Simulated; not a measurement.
Polarisabilities and homonuclear dispersion coefficients (atomic units). Code: a radial shooting solver on a logarithmic mesh with Libxc functionals. Model: scalar-relativistic Kohn-Sham, LDA (Slater exchange, Perdew-Wang correlation), spin-polarised, spherical densities, finite nucleus; open shells are filled with parallel spins first (spin-orbit coupling, left out, can overturn this in heavy ions); Fermi nuclear charge, rms radius of each element as measured or else 0.836 A^(1/3) + 0.57 fm. Response by self-consistent Sternheimer equations with the Hartree and adiabatic LDA kernel, the relativistic mass of each level held fixed and spin-orbit coupling left out. For heavy and open-shell atoms this level of theory can miss by tens of per cent. "Uncoupled" leaves out the induced potential. Quadrupole and octupole values are given only where no p, d or f shell is open.

species      configuration  alpha1 (bohr^3)  alpha1, uncoupled  alpha2 (bohr^5)  alpha3 (bohr^7)     C6     C8  recommended alpha1
Am+           [Rn] 5f7 7s1            56.37              104.5                -                -      -      -                   -
Zr+           [Kr] 4d2 5s1            53.57              81.89                -                -  447.6      -                   -
Cr+               [Ar] 3d5            14.59              18.01                -                -  55.33      -                   -
Bi2+              [Hg] 6p1            15.49              26.50                -                -  114.5      -                   -
Ca+               [Ar] 4s1            67.69              84.51             1784             8929  463.1  32310                   -
Th            [Rn] 6d2 7s2            142.9              197.5                -                -   2565      -          217 +/- 54
Xe                    [Xe]            28.73              47.46            228.8             3847  306.5  12740       27.32 +/- 0.2
Rb2+     [Ar] 3d10 4s2 4p5            6.650              10.49                -                -  33.14      -                   -

Recommended values: Schwerdtfeger and Nagle, table of static dipole polarisabilities (2023 update), measured or computed.

Cost: 8 timed runs behind this took 1.1 to 4.2 s of wall time each (median 2.4 s), on one thread (processor not recorded).
